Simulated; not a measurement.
Trend from O4+ to Po4+: ionisation energy by Delta-SCF between NIST ground configurations, and size. Method: scalar-relativistic Kohn-Sham, PBEsol, spin-unpolarised, spherical densities, finite nucleus; Fermi nuclear charge, rms radius of each element as measured or else 0.836 A^(1/3) + 0.57 fm; computed with a radial shooting solver on a logarithmic mesh with Libxc functionals.

| species | configuration | IE (eV) | NIST (eV) | kind | outermost | <r> outermost (bohr) |
|---|---|---|---|---|---|---|
| O4+ | [He] 2s2 | 113.91 | 113.90 | exp. | 2s | 0.932 |
| S4+ | [Ne] 3s2 | 73.128 | 72.595 | exp. | 3s | 1.47 |
| Se4+ | [Ar] 3d10 4s2 | 68.537 | 68.3 | semi-emp. | 4s | 1.59 |
| Te4+ | [Kr] 4d10 5s2 | 59.128 | 59 | exp. | 5s | 1.86 |
| Po4+ | [Hg] | 59.713 | 57 | theory | 6s | 1.88 |

Reference values: NIST Atomic Spectra Database (exp. = measured, semi-emp. = semi-empirical, theory = theoretical value adopted there). Spin polarisation and multiplet splitting are left out, so open shells lie too high by an amount that depends on their filling.

Beside tabulated values, note that spin-unpolarised runs miss the spin-polarisation part of the exchange energy of open shells, and scalar-relativistic runs lack spin-orbit coupling.

Time and hardware: 10 timed runs behind this needed 0.04 to 0.19 s of wall time each (median 0.1 s), on one thread (processor not recorded).
